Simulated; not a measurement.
The numbers below are computed, except where a source is named.
Correlation energies from several functionals, in hartree. Species: He+ 1s1; At2+ [Hg] 6p3; Rh4+ [Kr] 4d5; Be3+ 1s1. Level of theory: non-relativistic Kohn-Sham, exchange-only B88, spin-polarised, spherical densities, point nucleus (a radial shooting solver on a logarithmic mesh with Libxc functionals). Every spin shell is full or empty, so the densities are truly spherical. Functionals are evaluated on that one density, not self-consistently.

[
 {"functional": "PW92", "He+": "-0.029382", "At2+": "-8.7618", "Rh4+": "-3.9646", "Be3+": "-0.037711"},
 {"functional": "VWN5", "He+": "-0.029324", "At2+": "-8.7975", "Rh4+": "-3.9829", "Be3+": "-0.037643"},
 {"functional": "Wigner", "He+": "0", "At2+": "-4.4372", "Rh4+": "-2.1118", "Be3+": "0"},
 {"functional": "PBEsol", "He+": "-0.0083438", "At2+": "-5.7761", "Rh4+": "-2.4497", "Be3+": "-0.0086529"},
 {"functional": "LYP", "He+": "0", "At2+": "-4.5286", "Rh4+": "-2.0680", "Be3+": "0"},
 {"functional": "P86", "He+": "0.0024152", "At2+": "-5.8013", "Rh4+": "-2.4445", "Be3+": "0.0048044"},
 {"functional": "PW91", "He+": "-0.0072060", "At2+": "-5.5404", "Rh4+": "-2.3418", "Be3+": "-0.0080380"},
 {"functional": "AM05", "He+": "-0.025662", "At2+": "-8.2681", "Rh4+": "-3.6880", "Be3+": "-0.032922"},
 {"functional": "TPSS", "He+": "0", "At2+": "-5.1584", "Rh4+": "-2.1590", "Be3+": "0"},
 {"functional": "revTPSS", "He+": "0", "At2+": "-5.2002", "Rh4+": "-2.1838", "Be3+": "0"},
 {"functional": "r2SCAN", "He+": "0", "At2+": "-5.2096", "Rh4+": "-2.1568", "Be3+": "0"},
 {"functional": "B95", "He+": "0", "At2+": "-6.4274", "Rh4+": "-2.6358", "Be3+": "0"},
 {"functional": "Tao-Mo", "He+": "0", "At2+": "-5.0491", "Rh4+": "-2.0770", "Be3+": "0"}
]

Timing: 4 timed runs behind this needed 0.08 to 0.43 s of wall time each, on one thread (processor not recorded).
